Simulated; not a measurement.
Reactions of C2H7ClN2Si, SMILES `C=C[Si](N)(N)Cl`.

Gas-phase electronic energies from the program, PBE0-D4/def2-TZVP geometries. CCSD(T)/CBS is the MP2 limit (def2-TZVPP, def2-QZVPP) plus CCSD(T) − MP2 in def2-TZVPP, frozen cores. This one scheme is used for every species. DFT in def2-TZVPP. def2 core potentials past Kr. For Br, In outer-core shells are correlated without core-valence functions, which leaves a few kJ/mol of doubt a bond. Scalar relativity is left out up to krypton. Each species was taken in one conformer, which may not be the lowest. Close contacts that the SMILES don't draw, and that count in the energies: Br···B 2.28 Å in `BC(F)Br`; Cl···B 2.15 Å in `BC(F)Cl`.

```
                                                                        reaction  B2PLYP (eV)  CCSD(T)/CBS(def2) (eV)
                   `C=C[Si](N)(N)Cl` + `CCB(F)S` → `C=C[Si](N)(N)F` + `CCB(S)Cl`         0.01                   -0.02
                   `C=C[Si](N)(N)Cl` + `BC(F)Br` → `C=C[Si](N)(N)Br` + `BC(F)Cl`         0.23                    0.21
                       `C=C[Si](N)(N)Cl` + `CCNCF` → `CC[Si](N)(N)Cl` + `C=CNCF`        -0.20                   -0.17
                              `C=C[Si](N)(N)Cl` + `BS` → `BSC=C` + `N[SiH](N)Cl`         0.36                    0.42
`C=C[Si](N)(N)Cl` + `[F][In]([F])[Cl]` → `N[Si](N)(Cl)Cl` + `C=[CH][In]([F])[F]`        -0.03                   -0.02
    `C=C[Si](N)(N)Cl` + `N#[C][AlH][Cl]` → `N#C[Si](N)(N)Cl` + `C=[CH][AlH][Cl]`         0.14                    0.18
```

Largest T1 diagnostic: 0.016, for `[F][In]([F])[Cl]`.

Wall-clock times of runs on species here (4 to 15 atoms): PBE0-D4/def2-TZVPP single point (19 runs), 0.55 to 14 s each on 2 to 4 threads, plus one NVIDIA H100 GPU for 4 of the runs; PBE0-D4/def2-TZVP vibrational analysis (14 runs), 8 s to 4.5 min each on 2 to 4 threads. They ran on various AMD EPYC, Arm Neoverse and Intel Xeon processors (where recorded). Some hosts and some GPUs were shared with other jobs. The program was a development build.
